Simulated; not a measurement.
One change: `F[SiH2][CH2][SnH2][F]` becomes `F[SiH2][CH2][AlH2]`.

PBE0-D4/def2-TZVP geometries, multiplicity 1. Each molecule was computed in one conformer, which needn't be the lowest.

Elements past krypton have def2 core potentials.

```
                                        property  `F[SiH2][CH2][SnH2][F]`
             LUMO energy (B3LYP/def2-TZVPP) / eV                    -1.08
size of the dipole moment (B3LYP/def2-TZVPP) / D                     3.27
         HOMO–LUMO gap (ωB97M-V/def2-TZVPP) / eV                    11.66
           LUMO energy (ωB97M-V/def2-TZVPP) / eV                     0.68
           HOMO energy (ωB97M-V/def2-TZVPP) / eV                   -10.98
             HOMO–LUMO gap (PBE/def2-TZVPP) / eV                     5.89
```

**Question.** What does the change do to each property? (Estimate.)

**Answer.** The program gave:
```tsv
property	`F[SiH2][CH2][AlH2]`	shift
LUMO energy (B3LYP/def2-TZVPP) / eV	-1.94	-0.86
size of the dipole moment (B3LYP/def2-TZVPP) / D	1.43	-1.84
HOMO–LUMO gap (ωB97M-V/def2-TZVPP) / eV	10.57	-1.09
LUMO energy (ωB97M-V/def2-TZVPP) / eV	-0.13	-0.81
HOMO energy (ωB97M-V/def2-TZVPP) / eV	-10.69	0.29
HOMO–LUMO gap (PBE/def2-TZVPP) / eV	4.72	-1.17
```

With PBE0 the HOMO rises by 0.33 eV and the LUMO falls by 0.89 eV, so the gap narrows by about 1.22 eV. PBE moves the HOMO by 0.28 eV and ωB97M-V by 0.29 eV. Dipoles are sizes alone; their direction can turn.

B3LYP here is the variant with VWN-RPA as its local correlation; programs differ in this.

Positive LUMOs are unbound, so they and the gaps depend on the basis.

Wall-clock times of runs on species here (10 to 11 atoms): PBE0-D4/def2-TZVPP single point (2 runs), 4.3 to 6 s each on 2 threads; B97M-V/def2-TZVPP single point, 13 s on 2 threads; PBE0-D4/def2-TZVP relaxation (2 runs), 38 to 46 s each on 2 threads, plus one NVIDIA H100 GPU for one of the runs; PBE0-D4/def2-TZVP vibrational analysis, 2.9 min on 2 threads. They ran on AMD EPYC 7R13 or Arm Neoverse V1. The hosts and some GPUs were shared, so the times are rough. The program was a development build.
